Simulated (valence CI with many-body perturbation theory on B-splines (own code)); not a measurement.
The numbers below are computed, except where a source is named.
Lv¹⁰¹⁺: what the settings do

Method: valence CI with perturbative core correlation (CI+MBPT): five valence electrons over a frozen Dirac-Fock core [Ne], a basis of 6 s, 6 p, 5 d, 3 f, 1 g functions for each j, with the one-electron correlation potential Σ1 (screened to all orders), the two-electron term Σ2, the three-electron term Σ3, Breit, model QED; selected single and double excitations, second order for the rest, scaled by the run's own slope (own B-spline code, finite nucleus).

No measured spectrum was set against this ion. As an estimate, large intervals hold to a few tenths of a per cent, small ones and those within an open d or f shell to about a per cent. Among the levels kept, up to 590 cm⁻¹ of a level comes from second order outside the variational space, and about a tenth of that is noise between levels of different J, which matters for small intervals. The start configuration was taken from a lighter ion of the sequence.

The reference run has the lowest level (3s^2 3p1/2^2 3p3/2) J=3/2 and an ionisation energy of 17485.8 eV. Its largest variational space holds 10000 state functions.

Levels are named by their leading jj configuration (3d3/2^4 stands for four electrons in 3d with j = 3/2), which in mixed levels can hold well under half, so a name can repeat and another be missing. Letters in brackets count levels of one name in rising energy.

Changed runs:
A. highest l with Σ1, explicit Σ2 and valence Breit (higher l get mean screening factors) 3 → 0
B. Breit term on → off
C. Breit term on → off; QED terms on → off
D. Davidson tolerance 2e-05 → 0.03 (bad on purpose)

Excitation energies of the reference run in eV, and shifts in cm⁻¹:

```csv
Level,Reference,A,B,C,D
(3s^2 3p1/2^2 3d3/2) J=3/2,415.3,-14853,-10699,+51848,0
(3s^2 3p1/2^2 3d5/2) J=5/2,1078.0,-3372,+85452,+137976,0
(3s^2 3p1/2 3p3/2^2) J=3/2,3643.7,+7771,+331860,+339411,+0.1
(3s^2 3p1/2 3p3/2^2) J=5/2,3659.5,+30567,+353866,+361645,+0.1
(3s^2 3p1/2 3p3/2^2) J=1/2,3689.4,-332,+322943,+330830,0
(3s 3p1/2^2 3p3/2^2) J=5/2,3986.2,-11881,+151437,+320129,+0.1
(3s 3p1/2^2 3p3/2^2) J=3/2,4028.1,-20176,+199082,+336206,-0.1
(3s 3p1/2^2 3p3/2^2) J=1/2,4039.6,-37895,+148309,+304661,0
(3s^2 3p1/2 3p3/2 3d3/2) J=5/2 [a],4046.7,+22782,+347978,+419449,+0.1
(3s^2 3p1/2 3p3/2 3d3/2) J=1/2 [a],4056.7,-6607,+314623,+387650,0
(3s^2 3p1/2 3p3/2 3d3/2) J=3/2 [a],4057.3,+8100,+316409,+396349,+0.1
(3s^2 3p1/2 3p3/2 3d3/2) J=7/2,4065.1,+46362,+373911,+444077,0
Ionisation energy (eV),17485.8,+16.0,+20.6,+27.8,0
```

Run times: 5 timed runs behind this needed 9.5 to 14 s of wall time each (median 13 s), on one thread of AMD EPYC 9R14 (Zen 4). The hosts were shared with other jobs.
